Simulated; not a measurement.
A set of 12 reactions (substitution), with CCSD(T)/CBS values in kJ/mol:

```tsv
reaction	ΔE
`CBN([SiH3])[SiH3]` + `CCC(=O)O` → `CCC(=O)OC` + `BN([SiH3])[SiH3]`	84.8
`OC(F)([SiH3])CF` + `O[SiH2][SiH3]` → `FCO[SiH2][SiH3]` + `OC(F)[SiH3]`	37.9
`N#CCBr` + `OCF` → `N#CCOCF` + HBr	22.8
`CC(F)OCO` + `[SiH3]S` → `CC(F)S[SiH3]` + `OCO`	16.6
`CC(F)OCO` + HI → `CC(F)I` + `OCO`	12.2
`CC(C)(C)N` + H–F → `CC(C)(C)F` + NH₃	-6.7
`CCC(C)F` + NH₃ → `CCC(C)N` + H–F	2.6
`BCC(C)N` + `NN` → `CNN` + `BCCN`	36.8
`CCB(F)S` + H₂S → `CCS` + `FBS`	52.1
`N=C(O)Cl` + NH₃ → `N=C(N)Cl` + H₂O	-18.9
`[CH3][Al]([NH2])[AlH2]` + `[OH][In]([Cl])[Br]` → `C[O][In]([Cl])[Br]` + `[NH2][AlH][AlH2]`	104.9
`C/C=C/S` + NH₃ → `N/C=C\S` + CH₄	-0.5
```

Isolated molecules relaxed with PBE0-D4/def2-TZVP; ΔE leaves out vibrations. CCSD(T)/CBS is the MP2 limit (def2-TZVPP, def2-QZVPP) plus CCSD(T) − MP2 in def2-TZVPP, frozen cores. This one scheme is used for every species. Double bonds are as drawn, so ΔE can hold a change between cis and trans. Functionals use def2-TZVPP. def2 core potentials past Kr. For Br, I, In outer-core shells are correlated without core-valence functions, which leaves a few kJ/mol of doubt a bond. Scalar relativity is left out up to krypton. Each species was taken in one conformer, which may not be the lowest.

Question: Give the mean, mean absolute and largest difference (level minus CCSD(T)/CBS, kJ/mol) for: PBE-D4, r2SCAN-D4, ωB97X-V, ωB97M-V, PBE, r2SCAN, HF/def2-TZVPP, MP2/def2-TZVPP, SCS-MP2/def2-TZVPP, CCSD/def2-TZVPP, MP2/def2-QZVPP, SCS-MP2/def2-QZVPP, HF/CBS(def2), CCSD/CBS(def2). (An estimate is asked.)

Answer: The calculation gave: 
```csv
level,mean,mean absolute,largest
PBE-D4,-2.4,5.1,-12.9
r2SCAN-D4,-0.4,5.6,-15.6
ωB97X-V,-1.0,7.2,13.2
ωB97M-V,0.4,5.0,-11.0
PBE,-2.5,6.0,-14.7
r2SCAN,-0.5,5.9,-17.1
HF/def2-TZVPP,-2.2,14.7,-24.8
MP2/def2-TZVPP,1.1,2.6,8.3
SCS-MP2/def2-TZVPP,-0.4,2.6,-5.2
CCSD/def2-TZVPP,1.0,4.4,11.9
MP2/def2-QZVPP,0.5,4.3,8.9
SCS-MP2/def2-QZVPP,-0.8,1.7,-3.8
HF/CBS(def2),-2.5,14.7,-24.5
CCSD/CBS(def2),0.2,1.4,2.8
```

The largest T1 diagnostic in the set is 0.014, for `CCC(=O)O` (customary mark 0.02).

CCSD(T)/CBS is a level of theory with its own doubt, and the functionals carry their triple-zeta basis error, so these figures describe this set and don't rank the functionals.

Wall times of runs on species here (2 to 16 atoms): PBE-D4/def2-TZVPP single point (42 runs), 0.2 to 7 s each on 2 to 4 threads, plus one NVIDIA H100 GPU for 2 of the runs; CCSD(T)/def2-QZVPP single point (10 runs), 0.75 s to 3.7 min each on 2 threads, plus one NVIDIA H100 GPU for one of the runs; MP2/def2-QZVPP single point (32 runs), 4.3 to 43 s each on 2 to 4 threads, plus one NVIDIA H100 GPU for 4 of the runs; PBE0-D4/def2-TZVP vibrational analysis (35 runs), 0.8 s to 5.1 min each on 2 to 4 threads, plus one NVIDIA H100 GPU for 3 of the runs. They ran on various AMD EPYC, Arm Neoverse and Intel Xeon processors (where recorded). Some hosts and some GPUs were shared with other jobs. The program was a development build.
